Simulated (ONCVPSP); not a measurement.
## PBE ONCV dataset for Pa, fully relativistic all-electron reference.

The input file (ONCVPSP 4.0.1):

```
# ATOM AND REFERENCE CONFIGURATION
# atsym  z   nc   nv     iexc    psfile
  Pa 91.00   12    6        4      upf
#
#   n    l    f
    1    0    2.00
    2    0    2.00
    2    1    6.00
    3    0    2.00
    3    1    6.00
    3    2   10.00
    4    0    2.00
    4    1    6.00
    4    2   10.00
    4    3   14.00
    5    0    2.00
    5    1    6.00
    5    2   10.00
    5    3    2.00
    6    0    2.00
    6    1    6.00
    6    2    1.00
    7    0    2.00
#
# PSEUDOPOTENTIAL AND OPTIMIZATION
# lmax
    3
#
#   l,   rc,      ep,       ncon, nbas, qcut
    0    2.70    0.00    4    7    4.30
    1    2.90    0.00    5    9    4.90
    2    1.25    0.00    4    8   13.30
    3    1.25    0.00    5   10   10.30
#
# LOCAL POTENTIAL
# lloc, lpopt,  rc(5),   dvloc0
    3    5    1.25    0.00
#
# VANDERBILT-KLEINMAN-BYLANDER PROJECTORs
# l, nproj, debl
    0    2    3.60
    1    2    1.60
    2    2    3.30
    3    0    2.10
#
# MODEL CORE CHARGE
# icmod, fcfact, rcfact
    3    2.75    1.80
#
# LOG DERIVATIVE ANALYSIS
# epsh1, epsh2, depsh
   -5.00    5.00    0.04
#
# OUTPUT GRID
# rlmax, drl
    6.00    0.01
#
# TEST CONFIGURATIONS
# ncnf
    4
# nvcnf
#   n    l    f
    6
    5    2   10.00
    5    3    2.00
    6    0    2.00
    6    1    6.00
    6    2    1.00
    7    0    1.00
#
    6
    5    2   10.00
    5    3    2.00
    6    0    2.00
    6    1    6.00
    6    2    1.00
    7    0    0.00
#
    6
    5    2   10.00
    5    3    2.00
    6    0    2.00
    6    1    6.00
    6    2    0.00
    7    0    0.00
#
    7
    5    2   10.00
    5    3    2.00
    6    0    2.00
    6    1    6.00
    6    2    1.00
    7    0    0.00
    7    1    2.00
#
```

Command:

```bash
oncvpspr.x < Pa.dat > Pa.out
```

Resulting log (shortened: citation, most of the input echo, consistency checks and plot data are left out):

```
[... start of the log left out ...]
    Residual kinetic energy error=  6.53D-04 Ha

    Energy error per electron        Cutoff
         Ha          eV             Ha
         0.01000     0.27211       41.28
         0.00100     0.02721       51.13
         0.00010     0.00272      162.84
         0.00001     0.00027      262.57

Construct Vanderbilt / Kleinmman-Bylander projectors

B matrix Hermiticity error, ll=  0  kap= -1
   1   2    1.3914D-04

  Orthonormal projector coefficients  1.4297E+01  1.0462E+00

B matrix Hermiticity error, ll=  1  kap= -2
   1   2   -1.4080D-04

  Orthonormal projector coefficients  9.9974E+00  7.2550E-01

B matrix Hermiticity error, ll=  1  kap=  1
   1   2   -1.8601D-04

  Orthonormal projector coefficients  1.0475E+01  7.8100E-01

B matrix Hermiticity error, ll=  2  kap= -3
   1   2    5.3665D-04

  Orthonormal projector coefficients -8.6220E+00  2.9393E+00

B matrix Hermiticity error, ll=  2  kap=  2
   1   2    6.3193D-04

  Orthonormal projector coefficients -5.6595E+00  2.4021E+00
oncvpsp_r: lschvkbb convergence ERROR, n= 4  l= 3
```

The run stopped because the bound-state solver with the separable projectors failed.

The run took about 5.4 s on one core of a shared server CPU.
